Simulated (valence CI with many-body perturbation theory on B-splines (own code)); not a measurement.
Es26+: key properties

Calculated by configuration interaction combined with many-body perturbation theory (CI+MBPT): five valence electrons over a frozen Dirac-Fock core [Xe] 4f14, a basis of 7 s, 7 p, 8 d, 6 f, 4 g, 1 h functions for each j, with the one-electron correlation potential Σ1 (screened to all orders), the two-electron term Σ2, the three-electron term Σ3, Breit, model QED; selected single and double excitations, second order for the rest (own B-spline code, finite nucleus).

The last digits are not significant, and no measured levels were compared; by estimate large intervals hold to a few tenths of a per cent, small ones and those within an open d or f shell to about a per cent. Only levels of the ground parity were solved; by the run's estimate the other parity begins above the list, which can be wrong where configurations are misplaced.

Levels are named by their leading jj configuration (3d3/2^4 stands for four electrons in 3d with j = 3/2), which in mixed levels can hold well under half, so a name can repeat and another be missing.

Rates and lifetimes use the calculated energies. Strong lines usually hold to 10 to 20 %, long lifetimes can be off by a factor of two.

Problem. What is the ground level?

Solution. (5d3/2^4 5d5/2) J=5/2, composition 25 % 5d5 4P + 24 % 5d5 2D + 17 % 5d5 2F, g = 1.293.

Problem. What is the ionisation energy?

Solution. 739.05 eV; NIST lists 738 ± 4 eV (theoretical).

Problem. How well does LS coupling describe the low levels?

Solution. Among the lowest 20 levels the leading LS term, summed over configurations, holds 48 % on average. For single configurations the figures are 48 % in LS and 97 % in jj coupling. Terms mix most in the J = 5/2 level at 0 cm⁻¹, where the leading one holds 25 %.

The run behind this needed 5.9 min on one thread of Arm Neoverse V1. The host was shared with other jobs, which can slow a run.
